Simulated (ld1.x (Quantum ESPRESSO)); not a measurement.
# Pseudopotential generation for Ag (Z = 47): ultrasoft, LDA (PZ), scalar-relativistic.

Input for ld1.x (Quantum ESPRESSO) 7.5:

```
&input
   title='Ag', zed=47., rel=1, dft='PZ', iswitch=3,
   config='[Kr] 4d10 5s0 5p0',
   nld=3, rlderiv=2.65, eminld=-7.0, emaxld=5.0, deld=0.02
 /
 &inputp
   pseudotype=3, tm=.true., lloc=-1, rcloc=1.75,
   nlcc=.true., new_core_ps=.true., rcore=0.70,
   file_pseudopw='Ag.UPF', file_wfcaegen='ae.wfc', file_wfcncgen='nc.wfc', file_beta='beta', file_chi='chi', file_wfcusgen='us.wfc'
 /
6
5S  1  0   0.00   0.00  2.30  2.45  0.0
5S  1  0   0.00  -0.20  2.30  2.45  0.0
4P  2  1   6.00   0.00  1.35  1.55  0.0
5P  3  1   0.00   0.00  1.35  1.55  0.0
4D  3  2  10.00   0.00  1.25  1.75  0.0
4D  3  2   0.00   2.95  1.25  1.75  0.0
 &test
   configts(1)='4p6 4d10 5s0 5p0'
 /
```

Command:

```bash
ld1.x < Ag.in > Ag.out
```

The program printed (shortened: banner, matrices, multipoles, cross overlaps and the repeated all-electron block are left out):

```
Program LD1 v.7.5
     --------------------------- All-electron run ----------------------------

     Ag
     scalar relativistic calculation

     atomic number is 47.00
     dft =PZ   lsd =0 sic =0 latt =0  beta=0.20 tr2=1.0E-14
     Exchange-correlation= PZ
                           (   1   1   0   0   0   0   0)
     mesh =1237 r(mesh) =  99.46963 a.u. xmin = -7.00 dx = 0.01250
     1 Ry =  13.60569312 eV, c = 137.03599908

     n l     nl                  e(Ry)          e(Ha)          e(eV)
     1 0     1S 1( 2.00)     -1860.0498      -930.0249    -25307.2662
     2 0     2S 1( 2.00)      -274.4437      -137.2218     -3733.9965
     2 1     2P 1( 6.00)      -246.3931      -123.1966     -3352.3495
     3 0     3S 1( 2.00)       -50.7703       -25.3851      -690.7650
     3 1     3P 1( 6.00)       -41.5566       -20.7783      -565.4068
     4 0     4S 1( 2.00)        -7.5973        -3.7986      -103.3660
     4 1     4P 1( 6.00)        -4.9233        -2.4617       -66.9851
     3 2     3D 1(10.00)       -26.9797       -13.4899      -367.0781
     4 2     4D 1(10.00)        -1.1700        -0.5850       -15.9192
     5 0     5S 1( 0.00)        -0.8545        -0.4272       -11.6260
     5 1     5P 1( 0.00)        -0.4718        -0.2359        -6.4194

     final scf error:  6.2E-15 reached in  29 iterations

     Etot =  -10621.669280 Ry,   -5310.834640 Ha, -144515.172680 eV

     Ekin =   11031.893078 Ry,    5515.946539 Ha,  150096.551782 eV
     Encl =  -25656.735184 Ry,  -12828.367592 Ha, -349077.665455 eV
     Eh   =    4291.055310 Ry,    2145.527655 Ha,   58382.781727 eV
     Exc  =    -287.882484 Ry,    -143.941242 Ha,   -3916.840734 eV

     normalization and overlap integrals

     s(1S/1S) =  1.000000  <r> =   0.0311  <r2> =    0.0013  r(max) =   0.0202
     s(2S/2S) =  1.000000  <r> =   0.1351  <r2> =    0.0215  r(max) =   0.1136
     s(2P/2P) =  1.000000  <r> =   0.1177  <r2> =    0.0169  r(max) =   0.0907
     s(3S/3S) =  1.000000  <r> =   0.3692  <r2> =    0.1559  r(max) =   0.3328
     s(3P/3P) =  1.000000  <r> =   0.3681  <r2> =    0.1574  r(max) =   0.3246
     s(4S/4S) =  1.000000  <r> =   0.9117  <r2> =    0.9431  r(max) =   0.8186
     s(4P/4P) =  1.000000  <r> =   1.0009  <r2> =    1.1507  r(max) =   0.8714
     s(3D/3D) =  1.000000  <r> =   0.3461  <r2> =    0.1427  r(max) =   0.2725
     s(4D/4D) =  1.000000  <r> =   1.3893  <r2> =    2.3654  r(max) =   1.0381
     s(5S/5S) =  1.000000  <r> =   2.7763  <r2> =    8.7683  r(max) =   2.3393
     s(5P/5P) =  1.000000  <r> =   3.6083  <r2> =   14.9605  r(max) =   3.0037

     ------------------------ End of All-electron run ------------------------

     --------------------- Generating US pseudopotential ---------------------

      Generating local potential from pseudized AE potential:
      Matching radius rcloc =   1.7500

      Local pseudo, rcloc= 1.733 Estimated cut-off energy=     8.10 Ry

      Computing core charge for nlcc:

       r > 0.70 : true rho core
      Core charge pseudized with two Bessel functions
      Integrated core pseudo-charge :  10.87

      Wfc   5S  rcut= 2.282  Using Troullier-Martins method
      Wfc-us  5S rcutus= 2.459  Estimated cut-off energy=     7.47 Ry

      Wfc   5S  rcut= 2.282  Using Troullier-Martins method
      Wfc-us  5S rcutus= 2.459  Estimated cut-off energy=     8.58 Ry

      Wfc   4P  rcut= 1.350  Using Troullier-Martins method
      Wfc-us  4P rcutus= 1.568  Estimated cut-off energy=    34.58 Ry

      Wfc   5P  rcut= 1.350  Using Troullier-Martins method
      Wfc-us  5P rcutus= 1.568  Estimated cut-off energy=    63.70 Ry

      Wfc   4D  rcut= 1.252  Using Troullier-Martins method
      Wfc-us  4D rcutus= 1.733  Estimated cut-off energy=    38.78 Ry

      Wfc   4D  rcut= 1.252  Using Troullier-Martins method
      Wfc-us  4D rcutus= 1.733  Estimated cut-off energy=    71.01 Ry

     ------------------- End of pseudopotential generation -------------------

     Computing logarithmic derivative in   2.63431
     Computing logarithmic derivative in   2.63431
     Computing the partial wave expansion
     R is outside the sphere for l=    0 j= 0.00
     R is outside the sphere for l=    0 j= 0.00
     R is outside the sphere for l=    1 j= 0.00
     R is outside the sphere for l=    1 j= 0.00
     R is outside the sphere for l=    2 j= 0.00
     R is outside the sphere for l=    2 j= 0.00

     ---------------------- Testing the pseudopotential ----------------------

     Ag
     scalar relativistic calculation

     atomic number is 47.00   valence charge is 17.00
     dft =PZ   lsd =0 sic =0 latt =0  beta=0.20 tr2=1.0E-14
     mesh =1237 r(mesh) =  99.46963 xmin = -7.00 dx = 0.01250

     n l     nl             e AE (Ry)        e PS (Ry)    De AE-PS (Ry)
     2 1     4P   1( 6.00)       -4.92331       -4.92331       -0.00000
     3 2     4D   1(10.00)       -1.17004       -1.17004        0.00000
     1 0     5S   1( 0.00)       -0.85449       -0.85450        0.00000
     3 1     5P   1( 0.00)       -0.47182       -0.40220       -0.06961  !

     eps = 6.5E-17  iter =  4

     Etot =  -10621.669280 Ry,   -5310.834640 Ha, -144515.172680 eV
     Etotps =  -255.846053 Ry,    -127.923026 Ha,   -3480.962879 eV

     Ekin =      71.103355 Ry,      35.551678 Ha,     967.410428 eV
     Encl =    -450.530437 Ry,    -225.265218 Ha,   -6129.778866 eV
     Ehrt =     187.583347 Ry,      93.791673 Ha,    2552.201450 eV
     Ecxc =     -60.168739 Ry,     -30.084370 Ha,    -818.637405 eV
     (Ecc =     -32.214947 Ry,     -16.107474 Ha,    -438.306685 eV)
     Epseu=      -3.833578 Ry,      -1.916789 Ha,     -52.158486 eV

     ---------------------- End of pseudopotential test ----------------------
```

Generation and configuration tests took about 0.8 s on one core of a shared server CPU.

Transferability test of the new file with ld1.x, input:

```
&input
   title='Ag', zed=47., rel=1, dft='PZ', iswitch=2,
   config='[Kr] 4d10 5s0 5p0'
 /
 &test
   file_pseudo='Ag.UPF', nconf=10,
   configts(1)='4p6 4d10 5s0 5p0',
   configts(2)='4p6 4d10 5s1 5p0',
   configts(3)='4p6 4d9 5s0 5p0',
   configts(4)='4p6 4d8 5s0 5p0',
   configts(5)='4p6 4d9 5s1 5p0',
   configts(6)='4p6 4d9 5s2 5p0',
   configts(7)='4p6 4d9 5s1 5p1',
   configts(8)='4p5 4d10 5s1 5p0',
   configts(9)='4p6 4d10 5s1 5p0', lsdts(9)=1,
   configts(10)='4p6 4d9 5s0 5p0', lsdts(10)=1
 /
```

```bash
ld1.x < Ag.test.in > Ag.test.out
```

Pseudopotential blocks of its output, shortened (energy terms left out):

```
     ---------------------- Testing the pseudopotential ----------------------

     n l     nl             e AE (Ry)        e PS (Ry)    De AE-PS (Ry)
     2 1     4P   1( 6.00)       -4.92331       -4.92331       -0.00000
     3 2     4D   1(10.00)       -1.17004       -1.17004        0.00000
     1 0     5S   1( 0.00)       -0.85449       -0.85450        0.00000
     3 1     5P   1( 0.00)       -0.47182       -0.40220       -0.06961  !

     eps = 6.5E-17  iter =  4

     Etot =  -10621.669280 Ry,   -5310.834640 Ha, -144515.172680 eV
     Etotps =  -255.846053 Ry,    -127.923026 Ha,   -3480.962879 eV

     ---------------------- End of pseudopotential test ----------------------
```

The test run then stopped with an error in chargeps: “negative rho”.
